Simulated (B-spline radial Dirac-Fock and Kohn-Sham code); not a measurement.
**Auger decay of the M2 hole in Sg³⁺**

System: the Sg³⁺ ion, [Rn] 5f14 6d3 (predicted ground configuration).

The run's input, task.json:

```json
{"items": [{
  "Z": 106,
  "q": 3,
  "cfg": [[1, 0, 2], [2, 0, 2], [2, 1, 6], [3, 0, 2], [3, 1, 6], [3, 2, 10], [4, 0, 2], [4, 1, 6], [4, 2, 10], [4, 3, 14], [5, 0, 2], [5, 1, 6], [5, 2, 10], [5, 3, 14], [6, 0, 2], [6, 1, 6], [6, 2, 3]],
  "A": 269,
  "rrms": 5.9666,
  "do": ["binding", "quiet", "decay"],
  "holes": ["K", "L1", "L2", "L3", "M1", "M2", "M3", "M4", "M5", "N1", "N2", "N3", "N4", "N5", "N6", "N7"]
}]}
```

Command: `python xray_run.py task.json out`

Calculated with a radial B-spline solver, using a relativistic independent-particle model: LDA orbitals of the hole state, radiative multipoles to third order, Auger rates from the Coulomb interaction with a continuum orbital, Dirac-Fock energies. Kinetic energies are configuration averages from the vacuum level; the two-hole energies are estimated from single-hole states.

| transition | kinetic energy (eV) | width (meV) | share (%) |
| --- | --- | --- | --- |
| M2-M4N1 | 72.52 | 824 | 4.8 |
| M2-M4N2 | 297.6 | 877 | 5.1 |
| M2-M3N4 | 460.8 | 222 | 1.3 |
| M2-M3N5 | 553.8 | 335 | 2.0 |
| M2-M5N2 | 638.7 | 985 | 5.8 |
| M2-M4N3 | 836.3 | 328 | 1.9 |
| M2-M3N6 | 1011.0 | 439 | 2.6 |
| M2-M3N7 | 1038.4 | 323 | 1.9 |
| M2-M4N4 | 1185.6 | 276 | 1.6 |
| M2-M4N5 | 1275.8 | 649 | 3.8 |
| M2-M4N6 | 1737.4 | 2600 | 15.3 |
| M2-M4N7 | 1761.0 | 4160 | 24.4 |
| M2-M4O1 | 1946.2 | 223 | 1.3 |
| M2-M4O2 | 2044.6 | 193 | 1.1 |
| M2-M5N6 | 2076.1 | 182 | 1.1 |
| M2-M4O5 | 2357.1 | 145 | 0.9 |
| M2-M5O2 | 2386.1 | 159 | 0.9 |
| M2-M4O6 | 2527.8 | 299 | 1.8 |
| M2-M4O7 | 2531.3 | 495 | 2.9 |
| M2-N2N3 | 4262.6 | 170 | 1.0 |
| M2-N2N4 | 4616.8 | 176 | 1.0 |
| M2-N2N5 | 4701.4 | 265 | 1.6 |
| M2-N2N7 | 5185.3 | 171 | 1.0 |
| M2-N6N7 | 6618.2 | 175 | 1.0 |

Coster-Kronig rates are the weakest part of this model and often come out 1.5 to 2.5 times too large. The listed channels hold 86 % of the non-radiative rate. Summed by principal shells, of 17.1 eV in all: MMN 74.4 %, MMO 12.4 %, MNN 8.5 %, MNO 3.1 %, MMP 1.0 %, MNP 0.3 %.
